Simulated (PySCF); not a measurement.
Trends in electronic spectra. Theory: TDDFT CAM-B3LYP/def2-SVPD, vertical, gas phase, core orbitals frozen in the response (PySCF). Geometries: GFN2-xTB; one conformer of each isolated species. Triplets are in the Tamm–Dancoff approximation. 'Strongest' means the level of largest summed f among the lowest 8 singlets; it needn't be the same kind of state in each.

**Question.** Rank by computed lowest triplet energy, lowest first.
A. `C=C/C=C\CC`
B. `CC[C@]12C[C@H]1C2`
C. `CO[C@@H]([SiH3])[SiH2]P`
D. `C1C(=C)CCC1`

**Answer.** A (3.21 eV), D (4.19 eV), C (5.50 eV), B (6.72 eV).

```tsv
SMILES	T1 (eV)	f (S1)	HOMO (eV)	strongest (eV)	α (au)	S1 (eV)	S1 mainly
C=C/C=C\CC	3.21	0.781	-7.74	5.78	80.0	5.78	H→L (98%)
C=C1CCCC1	4.19	0.287	-8.23	6.75	68.8	6.75	H→L (97%)
CO[C@@H]([SiH3])[SiH2]P	5.50	0.069	-8.16	6.87	110.8	6.16	H→L+1 (71%)
CC[C@]12C[C@H]1C2	6.72	0.024	-8.17	8.34	67.5	6.87	H→L (79%)
```

H and L stand for HOMO and LUMO.

- `C=C/C=C\CC`: Löwdin shares by element: HOMO carbon 83% or more (atoms not listed hold the other 17%); LUMO carbon 77% or more (atoms not listed hold the other 23%).
- `C=C1CCCC1`: Löwdin shares by element: HOMO carbon 82% or more (atoms not listed hold the other 18%); LUMO carbon 47% or more, hydrogen 14% or more (atoms not listed hold the other 39%).
- `CO[C@@H]([SiH3])[SiH2]P`: Löwdin shares by element: HOMO phosphorus 37%, oxygen 22%, silicon 10% or more, carbon 8% or more (atoms not listed hold the other 23%); LUMO silicon 39%, phosphorus 14%, hydrogen 9% or more (atoms not listed hold the other 38%).
- `CC[C@]12C[C@H]1C2`: Löwdin shares by element: HOMO carbon 75% or more (atoms not listed hold the other 25%); LUMO carbon 47% or more (atoms not listed hold the other 53%).

Run times: 4 timed runs behind this (TDDFT CAM-B3LYP/def2-SVPD; inputs of 16 to 17 atoms) took 30 to 60 s of wall time each, on one thread (processor not recorded).
